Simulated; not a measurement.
`C=CB[SiH2][SiH3]` + `N[SiH]([SiH3])Cl` → `[SiH3]B[SiH2][SiH3]` + `C=C[SiH](N)Cl`  (redistribution)

Isolated molecules relaxed with PBE0-D4/def2-TZVP; ΔE leaves out vibrations. CCSD(T)/CBS is the MP2 limit (def2-TZVPP, def2-QZVPP) plus CCSD(T) − MP2 in def2-TZVPP, frozen cores. DFT in def2-TZVPP. B3LYP here is the variant with VWN-RPA as its local correlation; programs differ in this. Each species was taken in one conformer, which may not be the lowest.

| level | ΔE (kcal/mol) | difference from CCSD(T)/CBS |
| --- | --- | --- |
| B3LYP-D4 | 6.7 | 1.2 |
| ωB97M-V | 5.3 | -0.2 |
| PBE | 7.9 | 2.4 |
| r2SCAN | 6.2 | 0.7 |
| PBE0 | 7.4 | 1.9 |
| B3LYP | 7.8 | 2.3 |
| MP2/def2-TZVPP | 5.8 | 0.3 |
| CCSD/def2-TZVPP | 5.5 | 0.0 |
| SCS-MP2/def2-QZVPP | 6.0 | 0.5 |
| MP2/CBS(def2) | 5.7 | 0.2 |
| CCSD(T)/CBS | 5.5 | 0 |

Largest T1 diagnostic among the species: 0.015.

The D4 term adds −1.1 kcal/mol with B3LYP and −0.6 kcal/mol with PBE0; it sums over pairs of atoms, weighted by their polarisabilities, and B3LYP, whose exchange is more repulsive, gets the larger term. In def2-TZVPP, CCSD(T) changes the Hartree–Fock value by −1.5 kcal/mol (the triples alone add +0.1 kcal/mol) and MP2 changes it by −1.3 kcal/mol.

CCSD(T)/CBS has its own doubt, a few kJ/mol and more with outer-core shells, so smaller differences from it don't rank the levels.

Wall-clock times of runs on species here (10 to 14 atoms): PBE0-D4/def2-TZVPP single point (4 runs), 3.5 to 5.5 s each; PBE0-D4/def2-TZVP vibrational analysis (2 runs), 2.9 to 3.4 min each. They ran on 2 to 4 threads of Arm Neoverse V1 or Arm Neoverse V2 (where recorded). Some hosts were shared, so the times are rough. The program was a development build.
